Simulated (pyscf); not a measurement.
O=Hf(OH)–OH → O=Hf(OH)–OH (hydrogen shift; singlet surface; H–O broken, H–O formed). Structures and frequencies: ωB97X-D3(BJ)/def2-SVP in PySCF. Energies in kcal/mol from the reactant's lowest minimum found.

```
level                   barrier  reaction energy
----------------------  -------  ---------------
ωB97X-D3(BJ)/def2-TZVP        ?              0.0
PBE/def2-TZVP              34.4              0.0
B3LYP-D3(BJ)/def2-TZVP     41.7              0.0
PBE0-D3(BJ)/def2-TZVP         ?              0.0
M06-2X/def2-TZVP           43.2              0.0
ωB97M-D3(BJ)/def2-TZVP     43.7              0.0
```

Q: Fill in the missing entries.

A: 
- ωB97X-D3(BJ)/def2-TZVP, barrier: 43.9
- PBE0-D3(BJ)/def2-TZVP, barrier: 39.7

The functionals in the table span 9.4 kcal/mol in this barrier, from PBE to ωB97X-D3(BJ)/def2-TZVP. At the saddle there is also a short H–Hf contact that neither side keeps: the hydrogen passes between two oxygens bound to the same Hf, in a tight four-membered ring. This is the saddle that the search found; another between the same sides may lie lower. Elements past Kr carry the def2 core potentials, without spin-orbit coupling.
